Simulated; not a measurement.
Isolated molecules relaxed with PBE0-D4/def2-TZVP; ΔE leaves out vibrations. CCSD(T)/CBS adds triple-zeta CCSD(T) − MP2 to the extrapolated MP2 energy (def2 sets, frozen cores). DFT in def2-TZVPP. B3LYP here is the variant with VWN-RPA as its local correlation; programs differ in this. Each species was taken in one conformer, which may not be the lowest.

`[AlH2][O]C[SiH2][SiH3]` + `NC#C[SiH3]` → `[AlH2][NH]C#C[SiH3]` + `OC[SiH2][SiH3]`  (ligand exchange at the Al–O bond)

```
         level  ΔE (kcal/mol)
         B3LYP            8.0
CCSD/CBS(def2)            7.5
```

What does CCSD(T)/CBS give? (Estimate.)

Computed: +7.2 kcal/mol. The listed levels differ from it by 0.8, 0.3 kcal/mol.

Largest T1 diagnostic among the species: 0.014.

In def2-TZVPP, CCSD(T) changes the Hartree–Fock value by −1.3 kcal/mol (the triples alone add −0.2 kcal/mol) and MP2 changes it by −1.3 kcal/mol.

CCSD(T)/CBS has its own doubt, a few kJ/mol and more with outer-core shells, so smaller differences from it don't rank the levels.

Wall-clock times of runs on species here (9 to 14 atoms): PBE0-D4/def2-TZVPP single point (4 runs), 2.8 to 4.9 s each; PBE0-D4/def2-TZVP vibrational analysis (2 runs), 2 to 2.5 min each. They ran on 2 to 4 threads of Arm Neoverse V1 or Arm Neoverse V2. The hosts were shared with other jobs. The program was a development build.
